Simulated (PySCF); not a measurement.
## Computed properties of C2H6F2Si, SMILES C[C@@H](F)[SiH2]F

C₂H₆F₂Si, SMILES C[C@@H](F)[SiH2]F. Geometry optimised at ωB97X-D3(BJ)/def2-SVP. The structure was generated by enumeration; whether it is a known compound was not checked. The values are those of a single conformer. All values are computed for the isolated molecule unless a solvent is named; none is compared with measurement here.

**Structure.** All 27 harmonic modes at ωB97X-D3(BJ)/def2-SVP (PySCF) are real, so it is a minimum. With heavy atoms numbered as in [CH3:1][C@@H:2]([F:3])[SiH2:4][F:5], the shortest bond between them is C2–F3 at 1.400 Å and the longest C2–Si4 at 1.891 Å.

**Vibrations.** The strongest infrared lines (harmonic, unscaled, degenerate partners summed) lie at 946 cm⁻¹ (211 km/mol, H 64 %, Si 21 %, F 11 %), 2275 cm⁻¹ (112 km/mol, H 97 %), 2295 cm⁻¹ (108 km/mol, H 96 %). The softest mode is at 71 cm⁻¹ and the zero-point energy is 49.3 kcal/mol.

**Electronic structure.** B3LYP/def2-TZVP (PySCF) places the frontier levels at -8.31 and -0.23 eV, a gap of 8.08 eV, and gives a dipole moment of 2.65 D and a mean polarisability of 50.0 bohr³. PBE/def2-TZVP (PySCF) at the same geometry gives -7.01 and -0.87 eV, so its gap is 1.94 eV narrower. An orbital gap is neither the optical nor the fundamental gap.

**Excitations.** TDA-M06-2X/def2-SVPD (PySCF) has S1 at 7.46 eV (166 nm, f = 0.001, dark); the most intense of the 10 singlets computed lies at 9.08 eV (f = 0.23). T1 (TDA) is at 7.12 eV, 0.34 eV under S1. TDA-PBE/def2-SVPD (PySCF) puts S1 at 6.35 eV. No vertical singlet excitation falls in the visible range (under 3.1 eV).

**NMR.** GIAO shifts at KT2/pcSseg-1 (PySCF) (non-relativistic, atoms alike by connectivity averaged): ¹³C from 17.5 to 89.2 ppm against TMS; ¹H from 1.6 to 5.4 ppm against TMS; ²⁹Si at 5.7 ppm against TMS; ¹⁹F from -268.6 to -260.1 ppm against CFCl3.

**Solvation.** SMD-B3LYP/6-31G* (PySCF) gives -0.1 kcal/mol in water, -2.4 kcal/mol in toluene, -3.9 kcal/mol in 2-propanol (1 M in both phases, gas-phase geometry); of these solvents 2-propanol holds the molecule best.
